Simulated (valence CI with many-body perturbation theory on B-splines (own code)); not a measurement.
# Energy levels of Mc³⁴⁺

Method: valence CI with perturbative core correlation (CI+MBPT): three valence electrons over a frozen Dirac-Fock core [Xe] 4f14 5d10, radial functions for each j: 7 s, 7 p, 7 d, 7 f, 4 g, 2 h, with the one-electron correlation potential Σ1, the two-electron term Σ2, the three-electron term Σ3, Breit, model QED; selected CI, second order for the rest, scaled by the run's own slope (own B-spline code, finite nucleus).

No measured spectrum was set against this ion. As an estimate, large intervals hold to a few tenths of a per cent, small ones and those within an open d or f shell to about a per cent. Excitations out of the core, of the other parity, are not computed and may begin above about 173 eV (a cautious bound); beyond it only levels of the ground parity were kept, without lifetimes. The start configuration was taken from a lighter ion of the sequence.

Levels 136 to 148 of 148, with energies above the lowest level, (5f5/2^3) J=9/2. "Leading %" is the weight of the configuration and term that name the level; weights of strongly mixed levels are sums over their largest components and can fall short. In the jj column 3d3/2^4 stands for four electrons in 3d with j = 3/2.

| No. | Configuration | Term | J | E (cm⁻¹) | Leading % | Second component | g | Leading jj |
| --- | --- | --- | --- | --- | --- | --- | --- | --- |
| 136 | 5f2 6p | 2H° | 11/2 | 1704400 | 47 | 37 % 5f2 6p 4G° | 1.136 | 5f7/2^2 6p3/2 (97 %) |
| 137 | 5f2 6p | 2G° | 9/2 | 1705700 | 41 | 36 % 5f2 6p 4F° | 1.151 | 5f7/2^2 6p3/2 (96 %) |
| 138 | 5f2 6p | 2D° | 5/2 | 1710200 | 40 | 34 % 5f2 6p 2F° | 1.072 | 5f7/2^2 6p3/2 (99 %) |
| 139 | 5f2 6p | 4I° | 15/2 | 1712200 | 55 | 44 % 5f2 6p 2K° | 1.138 | 5f7/2^2 6p3/2 (88 %) |
| 140 | 5f2 6p | 2H° | 11/2 | 1712200 | 43 | 41 % 5f2 6p 4G° | 1.144 | 5f7/2^2 6p3/2 (96 %) |
| 141 | 5f2 6p | 2F° | 7/2 | 1715500 | 50 | 18 % 5f2 6p 4D° | 1.148 | 5f7/2^2 6p3/2 (98 %) |
| 142 | 5f2 6p | 2P° | 1/2 | 1729100 | 68 | 19 % 5f2 6p 2S° | 0.918 | 5f7/2^2 6p3/2 (95 %) |
| 143 | 5f2 6p | 2G° | 9/2 | 1734200 | 47 | 30 % 5f2 6p 2H° | 1.063 | 5f7/2^2 6p3/2 (94 %) |
| 144 | 5f2 6p | 2F° | 7/2 | 1737500 | 49 | 35 % 5f2 6p 4D° | 1.228 | 5f7/2^2 6p3/2 (99 %) |
| 145 | 5f2 6p | 2P° | 3/2 | 1742600 | 49 | 32 % 5f2 6p 2D° | 1.222 | 5f7/2^2 6p3/2 (95 %) |
| 146 | 5f2 6p | 2D° | 5/2 | 1750300 | 54 | 24 % 5f2 6p 4P° | 1.228 | 5f7/2^2 6p3/2 (98 %) |
| 147 | 5f2 6p | 2P° | 3/2 | 1792400 | 74 | 8 % 5f2 6p 4P° | 1.317 | 5f7/2^2 6p3/2 (96 %) |
| 148 | 6s2 6p | 2P° | 3/2 | 1962100 | 98 |  | 1.332 | 6s^2 6p3/2 (98 %) |

Where two levels of one J and parity lie close, their mixing, g and order are uncertain.

Cost: the run behind this needed 96 s on one thread of Intel Xeon at 2.3 GHz. The host was shared with other jobs, which can slow a run.
